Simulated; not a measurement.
A geometry optimisation was started from the structure below. Mo2O3, start arrangement: square pyramid, atoms in the order O-O-Mo-O-Mo.

```xyz
5

O      1.5109     0.0000    -0.3034
O      0.0000     1.5109    -0.3034
Mo    -1.5109     0.0000    -0.3034
O      0.0000    -1.5109    -0.3034
Mo     0.0000     0.0000     1.2137
```
Charge 0, spin multiplicity 1.

**Question.** Does this structure survive relaxation with PBE0-D3(BJ)/def2-TZVP with def2 ECPs, restricted as run, and what comes out?

**Answer.** After 17 energy evaluations the energy has fallen by 196.5 kcal/mol and the atoms rearrange to a network that is three-dimensional, 5 bonds (1 Mo with 2 neighbours, 1 Mo with 3 neighbours, 1 O with 1 neighbour, 2 O with 2 neighbours). These are the same five Mo–O bonds as at the start. Mo3–Mo5 (2.14 → 2.22 Å) stays short enough for a metal–metal bond; it is left out of the count only because it lies across the Mo2O2 four-ring. The end point (C1): minimum.

Final geometry:
Bond lengths (Å): O1–Mo5 1.690, O2–Mo3 1.911, O2–Mo5 1.894, Mo3–O4 1.823, O4–Mo5 1.992; angles (°): Mo3–O2–Mo5 71.3, O2–Mo3–O4 112.0, Mo3–O4–Mo5 70.9, O1–Mo5–O2 111.8, O1–Mo5–O4 104.0, O2–Mo5–O4 105.6.

Spin–orbit coupling is left out, which matters for heavy atoms. The multiplicity was held at 1; other spin states were not compared, and one may lie lower. Bonds are judged by distance (1.2 times the sum of covalent radii, 1.32 for bridging hydrogen, 1.5 where pieces are held stiffly; atoms across a flat four-ring of two O, N, S or halogen bridges, and doubly bridged s-block atoms, are not joined).
